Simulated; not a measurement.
Pm+, 60 electrons, occupied as [Xe] 4f5 6s1.

Calculated with a radial shooting solver on a logarithmic mesh with Libxc functionals: scalar-relativistic Kohn-Sham, PW91, spin-unpolarised, spherical densities, point nucleus.

Energy parts (Ry):
| part | energy |
|---|---|
| total | -20043.1313 |
| kinetic | 21379.3166 |
| electron-nucleus | -48707.6465 |
| Hartree | 7744.6298 |
| exchange-correlation | -459.4311 |

Orbitals (lengths in bohr, moments of r in powers of bohr):
orbital  occ.  eigenvalue (Ry)      <r^4>
1s          2        -3310.019  1.417e-06
2s          2        -538.5414  0.0002294
2p          6        -480.9852  0.0001696
3s          2        -117.7773   0.009082
3p          6        -99.70719   0.009494
3d         10        -74.94039   0.007711
4s          2        -23.76754     0.2289
4p          6        -17.83857     0.3008
4d         10         -9.46650     0.4946
4f          5         -0.60417      8.262
5s          2         -3.52830      8.084
5p          6         -2.11510      16.40
5d          0         -0.53697      177.7
6s          1         -0.61231      467.3
6p          0         -0.38910       1252

The highest occupied level is 4f at -8.220 eV. For comparison, the ionisation energy in NIST's Atomic Spectra Database is 10.94 eV (semi-empirical). In exact Kohn-Sham theory the highest level is minus the ionisation energy, but local and semilocal functionals leave it too shallow, through self-interaction and a potential that decays too fast; potentials with the right tail come closer.

Beside tabulated values, note that spin-unpolarised runs miss the spin-polarisation part of the exchange energy of open shells.

Run time: the run behind this took 0.17 s (wall time) on one thread of AMD EPYC 7R43. The host was shared with other jobs, which can slow a run.
